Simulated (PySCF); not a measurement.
C5H5Cl. Atoms are numbered in the order given.

```xyz
11

C      2.4601    -0.5494     0.7216
C      1.4297    -0.7598     0.1211
C      0.2174    -1.0160    -0.6044
C     -1.0901    -1.2359     0.1311
C     -0.8944     0.0079    -0.6589
Cl    -0.7186     1.5458     0.1562
H      3.3715    -0.3577     1.2565
H      0.3578    -1.5843    -1.5310
H     -1.7787    -1.9944    -0.2498
H     -1.0528    -1.1394     1.2185
H     -1.4169     0.1160    -1.6121
```

The structure is a stationary point at PBE0-D3(BJ)/def2-SVP.

Method: PBE/def2-TZVP in PySCF.

ESP charges are fitted to the potential on shells at 1.4 to 2.0 van der Waals radii. Atomic charges (e):

| atom | ESP fit | Löwdin | IAO | meta-Löwdin | Mulliken |
|---|---|---|---|---|---|
| C1 | -0.44 | -0.10 | (withheld) | -0.22 | -0.15 |
| C2 | 0.02 | -0.11 | -0.03 | -0.03 | 0.01 |
| C3 | 0.02 | -0.21 | (withheld) | -0.11 | -0.21 |
| C4 | -0.37 | -0.20 | (withheld) | -0.23 | -0.20 |
| C5 | -0.14 | -0.47 | (withheld) | -0.08 | -0.01 |
| Cl6 | -0.08 | 0.36 | -0.05 | -0.07 | -0.11 |
| H7 | 0.30 | 0.13 | 0.20 | 0.17 | 0.16 |
| H8 | 0.13 | 0.17 | (withheld) | 0.15 | 0.12 |
| H9 | 0.17 | 0.14 | 0.16 | 0.13 | 0.12 |
| H10 | 0.21 | 0.15 | 0.18 | 0.15 | 0.14 |
| H11 | 0.17 | 0.14 | 0.17 | 0.14 | 0.13 |

**Question.** Fill in the missing entries. (Estimate from the structure and the level; the computed values follow.)

**Answer.** 
- C1, IAO: -0.24
- C3, IAO: -0.15
- C4, IAO: -0.29
- C5, IAO: -0.13
- H8, IAO: 0.18

Computed Mayer and Wiberg (Löwdin basis) orders of the bonds:
| bond | Mayer | Wiberg |
|---|---|---|
| C1–C2 | 2.61 | 2.92 |
| C2–C3 | 1.28 | 1.30 |
| C3–C4 | 0.89 | 1.18 |
| C3–C5 | 0.93 | 1.16 |
| C4–C5 | 1.00 | 1.28 |
| C5–Cl6 | 1.13 | 1.67 |
| C1–H7 | 1.00 | 0.92 |
| C3–H8 | 0.95 | 0.78 |
| C4–H9 | 0.93 | 0.86 |
| C4–H10 | 0.95 | 0.85 |
| C5–H11 | 0.95 | 0.85 |
